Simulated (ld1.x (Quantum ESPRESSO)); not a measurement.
## What one change does to a pseudopotential (U, TM)

ld1.x (Quantum ESPRESSO) 7.5 input, shortened:

```
&input
   title='U', zed=92., rel=1, dft='PBESOL', iswitch=3,
   config='[Rn] 5f3 6d1 7s2 7p0'
 /
 &inputp
   pseudotype=2, tm=.true., lloc=0,
   nlcc=.true., new_core_ps=.true.
 /
4
6P  2  1   6.00   0.00  1.75  1.75  0.0
6D  3  2   1.00   0.00  2.35  2.35  0.0
5F  4  3   3.00   0.00  1.95  1.95  0.0
7S  1  0   2.00   0.00  3.35  3.35  0.0
 &test
   configts(1)='5f3 6p6 6d1 7s2 7p0'
 /
```

Change: local potential the d channel.

Cutoffs: the cutoffs (Ry, on a coarse ladder) from which the occupation-weighted sum of valence levels, in a spherical-Bessel basis at the reference potential, stays within 10 and 1 mRy of its value at 400 Ry; they do not see the model core or the augmentation charge, which bear on the density cutoff. Errors are all-electron minus pseudo energies relative to the spin-unpolarised reference configuration.

Problem. What does the change do?

Solution. The potential gets neither clearly harder nor softer (80 Ry and 90 Ry → 80 Ry and 90 Ry); a bound ghost appears in s, which as a rule spoils a file; the number of tests that count goes from 7 to 5; of the 5 tests that both files solve, the error grows in 1 and shrinks in 4 by more than 15 % and 0.3 meV (median size 58.3 → 24.4 meV); the range in which the s phases agree narrows (upper end 1.4 → -0.3). In the separable form a ghost depends on how the local part lies against the semilocal potential of the channel, so the choice of the local part can create or remove one.

| quantity | base | changed |
| --- | --- | --- |
| cutoff, loose | 80 Ry | 80 Ry |
| cutoff, tight | 90 Ry | 90 Ry |
| bound ghosts | none | s |
| tests counted (converged, no solver errors) | 7 of 7 | 5 of 7 |
| error for 5f3 6p6 6d1 7s1 7p0, meV [ΔE 6.75 eV] | -7.6 | +24 |
| error for 5f3 6p6 6d1 7s0 7p0, meV [ΔE 18.78 eV] | -39 | -33 |
| error for 5f3 6p6 6d0 7s0 7p0, meV [ΔE 36.89 eV] | -58 | -31 |
| error for 5f3 6p6 6d1 7s0 7p1, meV [ΔE 10.79 eV] | -499 | -4.1 |
| error for 5f3 6p6 6d1 7s1 7p1, meV [ΔE 3.23 eV] | -282 | +12 |
| s: phases at 3.66 bohr within 0.05 rad from the reference energy up to (Ry; the scan ends near 5) | 1.4 | -0.3 |
| p: phases at 3.66 bohr within 0.05 rad from the reference energy up to (Ry; the scan ends near 5) | -0.4 | 0.4 |
| d: phases at 3.66 bohr within 0.05 rad from the reference energy up to (Ry; the scan ends near 5) | 1.1 | 1.6 |
| f: phases at 3.66 bohr within 0.05 rad from the reference energy up to (Ry; the scan ends near 5) | 0.3 | 0.8 |

Changed file: Tests not counted: 5f4 6p6 6d0 7s1 7p0 (solver errors, printed error +5.3 eV); 5f2 6p6 6d2 7s2 7p0 (solver errors, printed error -917 eV). A true bound ghost makes a file unfit for plane-wave use even where its test errors are small: the radial tests pick states by their node count and pass the ghost by. Where a test does run into it, the solver fails or the error is huge.

The phases are scanned on a grid, which can step over a narrow ghost, so a range of agreement may be shorter than given.

Cost: of two timed runs behind this, the shorter took 2 s of wall time and the longer 2.9 s, on one thread (processor not recorded).
